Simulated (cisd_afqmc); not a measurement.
Input (AFQMC/CISD/cc-pV(D+d)Z; cisd_afqmc is a phaseless AFQMC code with CISD trial states that reads the integrals written by the unnamed code): A basis named .json is the Basis Set Exchange file of that set.

Unnamed-code input:
```python
import cisd_afqmc

open("ham.yaml", "w").write("""\
crystal:
  periodic: [false, false, false]
  atoms:
    - {symbol: P, position_ang: [-0.01286538, 0.01709615, -0.51983846]}
    - {symbol: O, position_ang: [0.20593462, 0.33769615, 0.99516154]}
    - {symbol: H, position_ang: [-0.05166538, -1.65950385, -0.11423846]}
    - {symbol: H, position_ang: [-1.43966538, -0.21560385, -0.70663846]}
    - {symbol: H, position_ang: [0.03683462, -1.08290385, 0.65716154]}
basis:
  gaussian:
    orbitals: cc-pV_D+d_Z.json
magnetization: {spin_polarized: false}
correlation: {method: ccsd, electrons: outside_noble_gas, hamiltonian_folder: ham}
""")
rep = cisd_afqmc.dft("ham.yaml")
e_ccsd = rep["correlation"]["coupled_cluster"]["energy"]["hartree"]
out = cisd_afqmc.run("ham", e_ccsd, trial="CISD", walkers=2000, populations=1, threads=12, dt=0.005, steps=40, early=24, settle=10, least=100,
    cut=5e-5, rank_cut=2e-4, target=0.0004, seconds=1000, seed=4, memory=62639, gpu=True)
```

Output:

```
orbitals 46, occupied [7], factors 267 of 485, rank of the doubles 127 of 273
E(HF) = -417.201427
E(CCSD) on the cut factors = -417.561450, shift to the whole factors -0.000011
Energy of the trial state on the determinant = -417.561400
  tau behind 7.2 of longer steps, mean of the populations' last blocks
   2.0  -417.57375
   4.0  -417.57543
   6.0  -417.57491
   8.0  -417.57655
  10.0  -417.57757
  12.0  -417.57466
  14.0  -417.57458
  16.0  -417.57617
  18.0  -417.57616
  20.0  -417.57464
  22.0  -417.57402
blocks 100 (0 outliers left out), error by blocks joined: 1: 0.00019, 2: 0.00022, 4: 0.00028, 8: 0.00033
E(AFQMC/CISD) = -417.57547 +/- 0.00033
```
